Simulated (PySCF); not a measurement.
Field gradients from PBE0/pcSseg-1 densities (PySCF, non-relativistic) at GFN2-xTB geometries, isolated species, one conformer each; χzz is the principal value of largest magnitude, with Q(14N) = 0.02044 b, Q(35Cl) = −0.0817 b, Q(17O) = −0.0256 b. GFN2-xTB bond lengths can be off by several hundredths of an ångström, more for odd bonds, and the gradients follow them. A larger basis could move these couplings by a tenth or more.

These 14N couplings (χzz in MHz, η) are listed in rising order: (-6.743, 0.12); (-5.350, 0.06); (-4.752, 0.78); (-4.542, 0.07); (-2.817, 0.37); (-1.798, 0.59). Assign them to: N11 (pyrrole-type nitrogen) in `[CH3:1][CH2:2][c:3]1[cH:4][cH:5][c:6]2[c:7]([F:8])[n:9][n:10][n:11]2[cH:12]1`; the C=N nitrogen of `C=C[Si@@H](Cl)N=C`; the nitrile nitrogen of `C[Si@@H](Cl)CC#N`; N8 (pyridine-type nitrogen) in `[CH3:1][S:2][c:3]1[cH:4][c:5]([Cl:6])[n:7][n:8][n:9]1`; the pyrrole-type nitrogen of `C#CCn1cpc(C#C)c1`; N7 (pyridine-type nitrogen) in `[O:1]=[CH:2][c:3]1[cH:4][nH:5][n:6][n:7]1`.

-6.743 MHz, η 0.12: N8 (pyridine-type nitrogen) in `[CH3:1][S:2][c:3]1[cH:4][c:5]([Cl:6])[n:7][n:8][n:9]1`; -5.350 MHz, η 0.06: N7 (pyridine-type nitrogen) in `[O:1]=[CH:2][c:3]1[cH:4][nH:5][n:6][n:7]1`; -4.752 MHz, η 0.78: the C=N nitrogen of `C=C[Si@@H](Cl)N=C`; -4.542 MHz, η 0.07: the nitrile nitrogen of `C[Si@@H](Cl)CC#N`; -2.817 MHz, η 0.37: the pyrrole-type nitrogen of `C#CCn1cpc(C#C)c1`; -1.798 MHz, η 0.59: N11 (pyrrole-type nitrogen) in `[CH3:1][CH2:2][c:3]1[cH:4][cH:5][c:6]2[c:7]([F:8])[n:9][n:10][n:11]2[cH:12]1`.

These 35Cl couplings (χzz in MHz, η) are listed in rising order: (-76.10, 0.17); (-68.72, 0.05); (-40.23, 0.03); (-36.84, 0.07). Assign them to: the chlorine on a fluorinated carbon of `CC(C)[SiH2][C@@](F)(Cl)C[SiH3]`; the aryl chlorine of `CSc1cc(Cl)nnn1`; the silicon-bound chlorine of `Cl[Si@@H]1COCCO1`; the silicon-bound chlorine of `C[Si@@H](Cl)CC#N`.

-76.10 MHz, η 0.17: the aryl chlorine of `CSc1cc(Cl)nnn1`; -68.72 MHz, η 0.05: the chlorine on a fluorinated carbon of `CC(C)[SiH2][C@@](F)(Cl)C[SiH3]`; -40.23 MHz, η 0.03: the silicon-bound chlorine of `C[Si@@H](Cl)CC#N`; -36.84 MHz, η 0.07: the silicon-bound chlorine of `Cl[Si@@H]1COCCO1`.

Question: Rank these 17O sites by the size of the quadrupole coupling, smallest first.
A. O7 (silyl ether oxygen) in `[Cl:1][Si@@H:2]1[CH2:3][O:4][CH2:5][CH2:6][O:7]1`
B. The aldehyde oxygen of `O=Cc1c[nH]nn1`
C. The siloxane oxygen of `C=C(Cl)[SiH2]O[SiH2][SiH](C)C`

Answer: C (6.692 MHz), A (10.15 MHz), B (12.25 MHz).

All sites together:

```tsv
nucleus	site	Vzz (au)	η	χzz (MHz)
14N	N11 (pyrrole-type nitrogen) in [CH3:1][CH2:2][c:3]1[cH:4][cH:5][c:6]2[c:7]([F:8])[n:9][n:10][n:11]2[cH:12]1	-0.374	0.59	-1.798
14N	the C=N nitrogen of C=C[Si@@H](Cl)N=C	-0.989	0.78	-4.752
14N	the nitrile nitrogen of C[Si@@H](Cl)CC#N	-0.946	0.07	-4.542
14N	N8 (pyridine-type nitrogen) in [CH3:1][S:2][c:3]1[cH:4][c:5]([Cl:6])[n:7][n:8][n:9]1	-1.404	0.12	-6.743
14N	the pyrrole-type nitrogen of C#CCn1cpc(C#C)c1	-0.587	0.37	-2.817
14N	N7 (pyridine-type nitrogen) in [O:1]=[CH:2][c:3]1[cH:4][nH:5][n:6][n:7]1	-1.114	0.06	-5.350
35Cl	the chlorine on a fluorinated carbon of CC(C)[SiH2][C@@](F)(Cl)C[SiH3]	3.580	0.05	-68.72
35Cl	the aryl chlorine of CSc1cc(Cl)nnn1	3.964	0.17	-76.10
35Cl	the silicon-bound chlorine of Cl[Si@@H]1COCCO1	1.919	0.07	-36.84
35Cl	the silicon-bound chlorine of C[Si@@H](Cl)CC#N	2.096	0.03	-40.23
17O	O7 (silyl ether oxygen) in [Cl:1][Si@@H:2]1[CH2:3][O:4][CH2:5][CH2:6][O:7]1	1.687	0.34	-10.15
17O	the siloxane oxygen of C=C(Cl)[SiH2]O[SiH2][SiH](C)C	1.113	0.13	-6.692
17O	the aldehyde oxygen of O=Cc1c[nH]nn1	-2.036	0.49	12.25
```

Cost: 9 timed runs behind this (PBE0/pcSseg-1 NMR shielding; inputs of 10 to 23 atoms) took 12 s to 2.6 min of wall time each (median 26 s), on one thread of various Arm Neoverse and Intel Xeon processors (where recorded). Some hosts were shared with other jobs, which can slow a run.
